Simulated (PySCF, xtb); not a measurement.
norbornadiene (C7H8), SMILES C12C=CC(C2)C=C1.

Geometry: ωB97X-D3(BJ)/def2-SVP. The values are those of a single conformer.

These are C-PCM-M06-2X/def2-SVP in PySCF values and carry that method's errors.

The values are the electrostatic part of the solvation free energy, E(continuum) − E(gas) at the gas-phase geometry, in a cavity of scaled van der Waals radii (PySCF's table); cavitation and dispersion terms are not included. In vacuum the orbital gap is 8.37 eV. The dipole moment in vacuum is 0.01 D.

Computed values in water (ε = 78.36), chlorobenzene (ε = 5.70), 1-octanol (ε = 9.86):
| solvent | ε | ΔG(elec) (kcal/mol) | dipole (D) | gap (eV) |
|---|---|---|---|---|
| water | 78.36 | -2.0 | 0.01 | 8.38 |
| chlorobenzene | 5.70 | -1.6 | 0.00 | 8.38 |
| 1-octanol | 9.86 | -1.8 | 0.01 | 8.38 |

For comparison, GFN2-xTB/ALPB(water) (xtb, at the GFN2-xTB geometry, all terms of that model) gives -0.4 kcal/mol.
